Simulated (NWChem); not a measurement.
System: AlH$_{5}$SO$_{3}$; SMILES of its parts S.[OH][Al]([OH])[OH]

Parts of the log:

```
             Northwest Computational Chemistry Package (NWChem) 7.3.0
             --------------------------------------------------------

 C1  symmetry detected

                             Geometry "geometry" -> ""
                             -------------------------

 Output coordinates in angstroms (scale by  1.889725989 to convert to a.u.)

  No.       Tag          Charge          X              Y              Z
 ---- ---------------- ---------- -------------- -------------- --------------
    1 Al                  13.0000    -0.02980299     0.66684598     0.04502368
    2 O                    8.0000     1.63512332     0.83151661     0.49927632
    3 H                    1.0000     2.22160841     1.35492821    -0.06924653
    4 O                    8.0000    -0.56496263     1.55237755    -1.33572611
    5 H                    1.0000    -1.50754029     1.59961799    -1.55638661
    6 O                    8.0000    -1.11379759     0.22100409     1.35770944
    7 H                    1.0000    -1.12181813     0.74285850     2.17653928
    8 S                   16.0000     0.02919418    -1.86948385    -0.39229462
    9 H                    1.0000     1.27029236    -1.72195874     0.15812958
   10 H                    1.0000    -0.59311520    -1.57188811     0.81229311

 Effective nuclear repulsion energy (a.u.)     297.5746489280

                                 NWChem DFT Module
                                 -----------------

 Summary of "ao basis" -> "ao basis" (spherical)
 ------------------------------------------------------------------------------
       Tag                 Description            Shells   Functions and Types
 ---------------- ------------------------------  ------  ---------------------
 Al                          sto-3g                  5        9   3s2p
 O                           sto-3g                  3        5   2s1p
 H                           sto-3g                  1        1   1s
 S                           sto-3g                  5        9   3s2p

            General Information
            -------------------
          SCF calculation type: DFT
          Wavefunction type:  closed shell.
          No. of atoms     :    10
          No. of electrons :    58
           Alpha electrons :    29
            Beta electrons :    29
          Charge           :     0
          Spin multiplicity:     1
          Use of symmetry is: off; symmetry adaption is: off
          Maximum number of iterations: 150
          AO basis - number of functions:    38
                     number of shells:    24
          Convergence on energy requested:  1.00D-06
          Convergence on density requested:  1.00D-05
          Convergence on gradient requested:  5.00D-04

              XC Information
              --------------
                         PBE0 Method XC Functional
                     Hartree-Fock (Exact) Exchange  0.250
          PerdewBurkeErnzerhof Exchange Functional  0.750
            Perdew 1991 LDA Correlation Functional  1.000 local
           PerdewBurkeErnz. Correlation Functional  1.000 non-local

             Grid Information
             ----------------
          Grid used for XC integration:  medium
          Radial quadrature: Mura-Knowles
          Angular quadrature: Lebedev.
          Tag              B.-S. Rad. Rad. Pts. Rad. Cut. Ang. Pts.
          ---              ---------- --------- --------- ---------
          Al                  1.25       88           8.0       590
          O                   0.60       49          10.0       434
          H                   0.35       45          11.0       434
          S                   1.00       88          10.0       590
          Grid pruning is: on
          Number of quadrature shells:   548
          Spatial weights used:  Erf1

      Superposition of Atomic Density Guess
      -------------------------------------

 Sum of atomic energies:        -855.64398977

      Non-variational initial energy
      ------------------------------

 Total energy =    -855.282315
 1-e energy   =   -1790.117804
 2-e energy   =     637.260840
 HOMO         =      -0.152937
 LUMO         =       0.279823

     ---------------------------------------------
      Total Density - Mulliken Population Analysis
     ---------------------------------------------

    Atom       Charge   Shell Charges
 -----------   ------   -------------------------------------------------------
    1 Al  13    11.46   2.00  1.98  5.78  0.79  0.91
    2 O    8     8.94   2.00  1.84  5.10
    3 H    1     0.65   0.65
    4 O    8     8.93   2.00  1.84  5.09
    5 H    1     0.65   0.65
    6 O    8     8.93   2.00  1.84  5.09
    7 H    1     0.65   0.65
    8 S   16    16.04   2.00  2.00  5.96  1.84  4.24
    9 H    1     0.88   0.88
   10 H    1     0.86   0.86

   convergence    iter        energy       DeltaE   RMS-Dens  Diis-err
 ---------------- ----- ----------------- --------- --------- ---------
 d= 0,ls=0.0,diis     1   -858.1978594359 -1.16D+03  6.05D-02  1.11D+00
 d= 0,ls=0.0,diis     2   -858.2193244980 -2.15D-02  3.19D-02  1.14D+00
 d= 0,ls=0.0,diis     3   -858.4072276567 -1.88D-01  3.89D-03  8.83D-03
 d= 0,ls=0.0,diis     4   -858.4087765616 -1.55D-03  1.09D-03  9.05D-04
 d= 0,ls=0.0,diis     5   -858.4089527608 -1.76D-04  2.26D-04  4.28D-05
  Resetting Diis
 d= 0,ls=0.0,diis     6   -858.4089597919 -7.03D-06  5.76D-05  2.90D-06
 d= 0,ls=0.0,diis     7   -858.4089603213 -5.29D-07  1.40D-05  4.91D-08
 d= 0,ls=0.0,diis     8   -858.4089603244 -3.07D-09  6.57D-06  4.08D-08

         Total DFT energy =     -858.408960324400
      One electron energy =    -1789.447768332251
           Coulomb energy =      705.627789380894
    Exchange-Corr. energy =      -72.163630301081
 Nuclear repulsion energy =      297.574648928038

 Numeric. integr. density =       57.999990296375

                       DFT Final Molecular Orbital Analysis
                       ------------------------------------

[...]
```

Level: PBE0/STO-3G. Geometry: optimised at PBE-D3(BJ)/def2-SVP.

Problem. Write an input that gives this output.

Solution. This is not unique; one that fits is the input that was run:
```
start job
memory heap 200 mb stack 900 mb global 1100 mb
geometry units angstroms noautoz
  Al    -0.119599    -0.573642    -0.029087
  O      1.196509    -0.722401     1.089471
  H      1.021322    -1.104124     1.963965
  O     -1.641917    -1.231082     0.447728
  H     -2.373204    -1.291339    -0.185489
  O      0.357280    -0.426777    -1.716683
  H      0.954468    -1.084094    -2.109340
  S     -0.155851     1.999342    -0.107420
  H      0.993154     1.826862     0.610280
  H      0.419832     1.460312    -1.249742
end
basis spherical
  * library sto-3g
end
dft
  xc pbe0
  iterations 150
  mulliken
end
task dft energy
```
